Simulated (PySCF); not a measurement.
```xyz
3
charge 0 multiplicity 1, angstrom
Fm    0.0000    0.0000    0.0000
Cl    0.0000    0.0000    2.5698
Cl    0.0000    0.0000   -2.5698
```

Method: PBE0 in PySCF with Fm Stuttgart RSC 1997 with ECP60, Cl def2-SVP; scalar-relativistic core potentials, no spin–orbit coupling; density-fitted integrals.

This geometry of FmCl₂ is a stationary point at this level.

(1) What is the point group?

(2) Is it a minimum?

(3) Which band is strongest in the infrared?

(4) What are the dipole moment and the gap between the highest occupied and lowest empty levels?

Answers

(1) D∞h.

(2) No: it has 2 imaginary modes (one degenerate set), at 45i cm⁻¹ (πu).

(3) 279 cm⁻¹ (σu+), 100 km/mol.

(4) 0.00 D and 3.95 eV.

Stability towards spin polarisation was not tested. This need not be the most stable arrangement of these atoms. With an element this heavy the missing spin–orbit coupling can shift these numbers.

The PySCF run behind this (3 atoms in its input) took 41 s on 4 threads (processor not recorded).
